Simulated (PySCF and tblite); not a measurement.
Results of a calculation; reference values are marked as such.
C₆H₇F₃O₂, numbered as in [O:1]=[C:2]1[CH2:3][CH2:4][C@H:5]([C:6]([F:7])([F:8])[F:9])[CH2:10][O:11]1.

Search: ETKDG and KDG, MMFF94s, GFN2-xTB, 60 starts; geometries at GFN2-xTB. Free energies are B3LYP-D3(BJ)/6-31G* single points with GFN2-xTB rigid-rotor and vibrational terms (modes under about 100 cm⁻¹ blended into free rotors). Symmetry numbers and mirror images are counted. Conformers within 2.5 kcal/mol (GFN2-xTB free energy) were kept, 6 at most. (PySCF 2.14, tblite 0.8.)

The 6-ring runs over atoms 2–3–4–5–10–11.

| conformer | shape | symmetry | dipole D |
| --- | --- | --- | --- |
| 1 | 6-ring half-chair (ring torsions -44, 62, -55, 30, -10, 18°) | C1 | 2.67 |
| 2 | 6-ring boat (ring torsions -57, 14, 40, -53, 6, 49°) | C1 | 4.54 |
| 3 | 6-ring boat (ring torsions 49, -1, -50, 54, -2, -51°) | C1 | 2.47 |
| 4 | 6-ring flattened chair (ring torsions 42, -56, 49, -28, 12, -20°) | C1 | 4.50 |

Task: Which of these conformers is the most populated at 298.15 K, and with what share?

Result: Conformer 1, about 56 %.

Task: Give the DFT energies and free energies relative to the lowest, and all weights.

Result: 
```json
{"conformer": "1", "shape": "6-ring half-chair (ring torsions -44, 62, -55, 30, -10, 18°)", "E(DFT) kcal/mol": "0.00", "G(298.15 K) kcal/mol": "0.00", "weight %": "56.5"}
{"conformer": "2", "shape": "6-ring boat (ring torsions -57, 14, 40, -53, 6, 49°)", "E(DFT) kcal/mol": "0.90", "G(298.15 K) kcal/mol": "1.34", "weight %": "5.9"}
{"conformer": "3", "shape": "6-ring boat (ring torsions 49, -1, -50, 54, -2, -51°)", "E(DFT) kcal/mol": "0.36", "G(298.15 K) kcal/mol": "0.61", "weight %": "20.3"}
{"conformer": "4", "shape": "6-ring flattened chair (ring torsions 42, -56, 49, -28, 12, -20°)", "E(DFT) kcal/mol": "0.40", "G(298.15 K) kcal/mol": "0.70", "weight %": "17.4"}
```

Task: How does its share change from 250 K to 350 K?

Result: From 61 % to 53 %; the mixing entropy goes from 2.07 to 2.32 cal/(mol K).


Conformer gaps in 6-31G* on xTB geometries can be 2 kcal/mol off for S=O, P=O and other polar bonds.

Cost: the run behind this (18 atoms in its input) took 1.8 min (wall time) on one thread of AMD EPYC 7R13. The host was shared with other jobs, which can slow a run.
